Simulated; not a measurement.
Species: Bk LV. Configuration: [Kr] 4d7.

Method: Dirac Kohn-Sham, PBE, spin-unpolarised, spherical densities, finite nucleus; open shells fill j = l - 1/2 first; Fermi nuclear charge, rms radius 5.82 fm (estimated from 0.836 A^(1/3) + 0.57 fm); computed with a radial shooting solver on a logarithmic mesh with Libxc functionals.

Energy parts (eV):
part                       energy
total                  -817753.90
kinetic                1045721.48
electron-nucleus      -2015863.82
Hartree                 163564.60
exchange-correlation    -11176.16

Orbitals (lengths in bohr, moments of r in powers of bohr; r(max) is where P^2 peaks):
| orbital | occ. | eigenvalue (eV) | r(max) | <r^2> |
|---|---|---|---|---|
| 1s1/2 | 2 | -134533.3 | 0.007361 | 0.0002249 |
| 2s1/2 | 2 | -27935.42 | 0.04471 | 0.003280 |
| 2p1/2 | 2 | -27117.27 | 0.03138 | 0.002228 |
| 2p3/2 | 4 | -22119.26 | 0.04098 | 0.003384 |
| 3s1/2 | 2 | -9209.657 | 0.1261 | 0.02090 |
| 3p1/2 | 2 | -8837.764 | 0.1162 | 0.01862 |
| 3p3/2 | 4 | -7644.632 | 0.1348 | 0.02432 |
| 3d3/2 | 4 | -7067.249 | 0.1032 | 0.01807 |
| 3d5/2 | 6 | -6831.495 | 0.1080 | 0.01955 |
| 4s1/2 | 2 | -4165.541 | 0.2700 | 0.08494 |
| 4p1/2 | 2 | -3996.981 | 0.2642 | 0.08259 |
| 4p3/2 | 4 | -3611.362 | 0.2943 | 0.1007 |
| 4d3/2 | 4 | -3353.193 | 0.2774 | 0.09334 |
| 4d5/2 | 3 | -3277.016 | 0.2853 | 0.09820 |

The highest occupied level is 4d5/2 at -3277.0 eV. The density falls to 0.001 e/bohr^3 at r = 0.82 bohr. The electron density at the nucleus is 9.446e+06 e/bohr^3.

The calculation behind this needed 0.1 s on one thread (processor not recorded).
